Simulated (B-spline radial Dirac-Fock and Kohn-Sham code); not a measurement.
## Diagram lines of Es⁷³⁺

System: Es⁷³⁺, configuration [Ar] 3d8.

Calculated with a radial finite-basis atomic code, using multi-electron Dirac-Fock with separately optimised hole states, Breit and Lamb-shift corrections added in first order. A line energy is the difference of two single-hole energies; the list is a selection of electric-dipole transitions between resolved j subshells. No correlation.

```
       line  energy (keV)  wavelength (Å)
 Kβ1 (K-M3)       133.760        0.092692
 Kβ3 (K-M2)       132.364        0.093669
 Kα1 (K-L3)       118.180         0.10491
 Kα2 (K-L2)       112.652         0.11006
Lβ3 (L1-M3)        21.997         0.56364
Lβ4 (L1-M2)        20.602         0.60182
 Lη (L2-M1)        19.329         0.64145
 Lℓ (L3-M1)        13.801         0.89840
```
